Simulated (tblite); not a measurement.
Start geometry of `COC1=CC=[C]C=C1` [radical] from a force field or distance geometry (Å):
```
atom  x, y, z in Å
C1    -2.2976   -0.1212   -0.8882
O2    -1.0832   -0.8271   -0.9692
C3    -0.0192   -0.3324   -0.2383
C4     1.1547   -1.0576   -0.3538
C5     2.3038   -0.6644    0.3443
C6     2.2716    0.4801    1.1254
C7     1.1024    1.2230    1.2330
C8    -0.0448    0.8228    0.5582
H9    -3.0307   -0.6480   -1.5091
H10   -2.6977   -0.1027    0.1411
H11   -2.2008    0.8938   -1.2882
H12    1.1771   -1.9626   -0.9613
H13    3.2169   -1.2362    0.2635
H14    1.0920    2.1109    1.8540
H15   -0.9489    1.4297    0.6669
```

**Question.** What comes out of this run: GFN2-xTB geometry optimisation, gas phase (tblite)?

**Answer.** 
```
atom  x, y, z in Å
C1    -2.2981   -0.1147   -0.8823
O2    -1.0757   -0.8067   -0.9459
C3    -0.0138   -0.3231   -0.2351
C4     1.1642   -1.0655   -0.3424
C5     2.3061   -0.6675    0.3378
C6     2.2233    0.4637    1.0985
C7     1.1019    1.2220    1.2354
C8    -0.0477    0.8210    0.5538
H9    -2.9861   -0.6755   -1.5133
H10   -2.6909   -0.0822    0.1394
H11   -2.2052    0.9056   -1.2687
H12    1.1665   -1.9500   -0.9605
H13    3.2160   -1.2418    0.2573
H14    1.0794    2.1100    1.8484
H15   -0.9444    1.4126    0.6556
```

The energy falls by 0.087 eV over 12 L-BFGS steps, the largest force on an atom goes from 1.85 to 0.008 eV/Å, and the atoms move by 0.025 Å rms after alignment. The bond that changes most is C6–C7 (ends: carbon bonded to 2 C; carbon bonded to 2 C and H), which shortens by 0.029 Å. Bonds longer at the end by more than 0.005 Å: 2 of 15; shorter: 9. Among the angles that change most is C5–C6–C7, from 120.3° to 124.6°. Rotational constants go from 5065, 1620, 1237 to 5085, 1645, 1253 MHz. The orientation of the end geometry is arbitrary; only internal coordinates are fixed.

The run took under 0.1 s wall on Arm Neoverse V1, one thread, no GPU (shared host).

Its GFN2-xTB frequencies are all real (lowest 92 cm⁻¹).

One conformer stands for the species.

All values are computed, not measured.
